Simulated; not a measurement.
Species: Rn. Configuration: [Hg] 6p5 7s1 (not the ground configuration). Calculated with a radial shooting solver on a logarithmic mesh with Libxc functionals: Dirac Kohn-Sham, PBE, spin-unpolarised, spherical densities, point nucleus; open shells fill j = l - 1/2 first.

Radial electron density D(r) = 4 pi r^2 rho(r):

r (bohr),D(r) (e/bohr)
0.00218,44.70
0.003027,64.33
0.004202,87.53
0.005833,110.4
0.008162,126.3
0.01133,127.9
0.01573,118.2
0.02184,114.6
0.03031,135.0
0.04242,161.9
0.05888,151.9
0.08174,130.5
0.1135,150.9
0.1588,138.6
0.2204,92.59
0.306,106.8
0.4248,82.46
0.5897,39.01
0.8251,28.77
1.145,16.21
1.59,7.593
2.207,4.055
3.064,1.526
4.288,0.4505
5.952,0.2041
8.263,0.07023
11.47,0.01001
15.92,0.0004119

D(r) has 4 maxima, at r = 0.00997, 0.0463, 0.129, 0.326 bohr, and minima at 0.0198, 0.0824, 0.231 bohr, inside which lie 2.04, 11.02, 30.04 electrons.

The run behind this took 0.23 s of wall time on one thread (processor not recorded).
